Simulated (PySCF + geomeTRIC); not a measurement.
Species: C$_{5}$H$_{10}$, SMILES `CCC1CC1` (charge 0, multiplicity 1).

Q: Give a relaxed geometry from TPSSh-D3(BJ)/def2-TZVP in PySCF + geomeTRIC.

A: One answer among several that fit: the end point of this relaxation (other conformers can exist; outside a Z-matrix the atoms follow the SMILES, hydrogens last).
Z-matrix (Å, degrees):
```
C
H 1 1.0864
C 1 1.5028 2 115.83
H 3 1.0829 1 118.60 2 1.74
H 3 1.0838 4 114.39 1 -145.50
C 1 1.5046 2 115.66 3 -67.59
H 6 1.0828 1 118.76 2 -1.41
H 6 1.0841 7 114.37 3 -145.20
C 1 1.5110 2 114.58 6 -145.48
H 9 1.0961 1 109.51 2 -62.27
H 9 1.0961 10 106.36 1 117.31
C 9 1.5290 10 109.69 11 118.51
H 12 1.0930 9 111.36 10 -58.21
H 12 1.0932 13 108.14 9 121.95
H 12 1.0937 13 107.83 14 116.17
```
